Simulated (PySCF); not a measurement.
## Ac(SH)3: from a saddle point downhill

PySCF 2.14.0, RKS BP86, Ac Stuttgart RSC 1997 with ECP60, S def2-SVP, H def2-SVP; non-relativistic Hamiltonian with scalar-relativistic core potentials where named; density fitting; no spin-orbit coupling. Relaxed within the symmetry of its start, the geometry (C3v) is

```xyz
7

Ac    0.0000    0.0000   -0.3564
S     2.5457    0.0000    0.7781
H     2.1356    0.0000    2.0796
S    -1.2729    2.2047    0.7781
H    -1.0678    1.8495    2.0796
S    -1.2729   -2.2047    0.7781
H    -1.0678   -1.8495    2.0796
```

and its lowest harmonic modes are -235, -134, -134, 68, 75, 75 cm⁻¹ (negative: unstable). It was moved along the lowest mode and relaxed again, within the group C3 that the move left.

Question: Where does it end, and how much lower?

Answer: In C3, 0.224 eV lower, after 19 steps:
```xyz
7

Ac    0.0000    0.0000    0.1435
S     2.5971    0.4041    1.0781
H     2.6694   -0.8524    1.6130
S    -1.6485    2.0471    1.0781
H    -0.5965    2.7380    1.6130
S    -0.9486   -2.4512    1.0781
H    -2.0729   -1.8856    1.6130
```

Question: How do the contacts change?

Answer: 
```
    contact  saddle (Å)  end (Å)
Ac1–S2 (SH)       2.787    2.790
Ac1–S4 (SH)       2.787    2.790
Ac1–S6 (SH)       2.787    2.790
```


Question: Is the end a minimum?

Answer: Yes, as far as the noise of the softest modes lets one tell (those above −25 cm⁻¹ count as noise); lowest modes 18, 58, 58, 163, 163, 165 cm⁻¹.

State: singlet.

Cost: 4 timed runs behind this (inputs of 7 atoms) took 83 s to 2.6 min of wall time each, on 4 threads of Arm Neoverse V1. The hosts were shared, so the times are rough.
